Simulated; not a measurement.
## Which isomer of CH7AlBeSi gives these data?

These gas-phase data were calculated for one isomer of CH7AlBeSi at PBE0-D3(BJ)/def2-SVP (harmonic, unscaled wavenumbers; equilibrium rotational constants with average atomic masses):

- rotational constants: 14.45, 1.801, 1.648 GHz
- all wavenumbers above 1500 cm⁻¹: 3114, 3050, 2170, 2167, 2162, 1915, 1905

Candidates:

(1) `[BeH][C@H]([AlH2])[SiH3]`, a singlet
(2) `[BeH][CH2][SiH2][AlH2]`, a singlet
(3) `[BeH][CH2][AlH][SiH3]`, a singlet

**Question.** Assign the data to one candidate and say why.

**Answer.** Candidate (2). 2 modes lie between 1700 and 2050 cm⁻¹, one for each Al–H bond, while (3) has 1. 2 modes lie between 2750 and 3290 cm⁻¹, one for each C–H bond, while (1) has 1.

The same quantities for all candidates:

|  | rotational constants (GHz) | wavenumbers above 1500 cm⁻¹ | E above the lowest, PBE0-D3(BJ)/def2-SVP (kcal/mol) |
| --- | --- | --- | --- |
| (1) | 6.315, 2.928, 2.21 | 3054, 2221, 2215, 2193, 2168, 1935, 1929 | 0.0 |
| (2) | 14.45, 1.801, 1.648 | 3114, 3050, 2170, 2167, 2162, 1915, 1905 | 8.5 |
| (3) | 8.906, 1.891, 1.718 | 3108, 3028, 2202, 2198, 2192, 2161, 1906 | 1.9 |

Each candidate is one conformer. Programs: an electronic-structure code.

Cost: 6 timed runs behind this (inputs of 11 atoms) took 33 s to 1.8 min of wall time each (median 94 s), on 2 threads of Arm Neoverse V1. Launch command: `dft run input.yaml --threads 2 --pin off --max-ram 4350MiB --events-out events.jsonl --progress --plain --runs-dir runs`. The hosts were shared with other jobs. The program was a development build.
